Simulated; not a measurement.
Cost and result up the ladder for Mo(C6H5F)(CO)3 (C₉H₅FMoO₃) (19 atoms). Total charge 0; singlet. Geometry: PBE-D4/def2-SVP.

```xyz
19

Mo    0.127    0.690    0.062
C    -1.505   -0.956   -0.392
F    -2.800   -0.785   -0.682
C    -0.565   -1.001   -1.459
C     0.814   -1.189   -1.133
C     1.229   -1.400    0.217
C     0.263   -1.302    1.263
C    -1.125   -1.115    0.970
H    -0.909   -0.877   -2.494
H     1.559   -1.204   -1.942
H     2.289   -1.560    0.454
H     0.580   -1.405    2.311
H    -1.888   -1.078    1.757
C    -1.254    2.078   -0.199
O    -2.102    2.863   -0.363
C     1.355    1.821   -0.989
O     2.098    2.461   -1.625
C     0.735    1.697    1.645
O     1.102    2.263    2.599
```

The program on 2 threads of AMD EPYC 7R13 on a shared host and a share (18 GiB) of an NVIDIA H100 80GB HBM3. Times are rough, and most runs start from the orbitals of an earlier one. r2SCAN0-D4/def2-TZVP serves as the yardstick here, not as an exact answer. Differences are given only for rows in sets of like size (and for xTB, whose basis is part of the method), since another set adds its own error. Binding counts from free atoms at the same level (Mo septet, C triplet, F doublet, H doublet, O triplet; other spins of the atoms weren't run), without zero-point energy or a counterpoise term.

In the def2 sets Mo takes a core potential; there is no spin–orbit coupling. B3LYP takes the VWN-RPA correlation. Correlated methods freeze 13 core orbitals; core or outer-core shells of Mo are correlated, in sets that lack core-valence functions. The rows differ in basis, and correlated rows in double-zeta sets carry the largest basis error. Single mean-field runs in def2-TZVP are fitted with def2-universal-jkfit.

Correlated methods converge slowly with the basis, most of all in double-zeta sets.

```json
{"level": "PBE-D4/def2-SVP", "functions": "238", "wall time": "2 s", "binding energy per atom (eV)": "5.69", "difference from r2SCAN0-D4/def2-TZVP (eV)": "–", "remarks": "–"}
{"level": "PBE0-D4/def2-SVP", "functions": "238", "wall time": "2.1 s", "binding energy per atom (eV)": "5.44", "difference from r2SCAN0-D4/def2-TZVP (eV)": "–", "remarks": "–"}
{"level": "r2SCAN-D4/def2-TZVP", "functions": "473", "wall time": "2.9 s", "binding energy per atom (eV)": "5.35", "difference from r2SCAN0-D4/def2-TZVP (eV)": "0.19", "remarks": "–"}
{"level": "LDA (SPW92)/def2-TZVP", "functions": "473", "wall time": "3.2 s", "binding energy per atom (eV)": "6.33", "difference from r2SCAN0-D4/def2-TZVP (eV)": "1.17", "remarks": "–"}
{"level": "B3LYP-D4/def2-TZVP", "functions": "473", "wall time": "3.2 s", "binding energy per atom (eV)": "5.29", "difference from r2SCAN0-D4/def2-TZVP (eV)": "0.13", "remarks": "–"}
{"level": "PBE-D4/def2-TZVP (with forces)", "functions": "473", "wall time": "3.8 s", "binding energy per atom (eV)": "5.60", "difference from r2SCAN0-D4/def2-TZVP (eV)": "0.44", "remarks": "–"}
{"level": "r2SCAN0-D4/def2-TZVP", "functions": "473", "wall time": "4 s", "binding energy per atom (eV)": "5.16", "difference from r2SCAN0-D4/def2-TZVP (eV)": "0.00", "remarks": "–"}
{"level": "MP2/def2-TZVP", "functions": "473", "wall time": "4.1 s", "binding energy per atom (eV)": "5.46", "difference from r2SCAN0-D4/def2-TZVP (eV)": "0.30", "remarks": "test for broken spin undecided"}
{"level": "PBE0-D4/def2-TZVP (with forces)", "functions": "473", "wall time": "4.5 s", "binding energy per atom (eV)": "5.36", "difference from r2SCAN0-D4/def2-TZVP (eV)": "0.20", "remarks": "–"}
{"level": "CCSD(T)/def2-SVP", "functions": "238", "wall time": "9.6 s", "binding energy per atom (eV)": "5.10", "difference from r2SCAN0-D4/def2-TZVP (eV)": "–", "remarks": "–"}
```
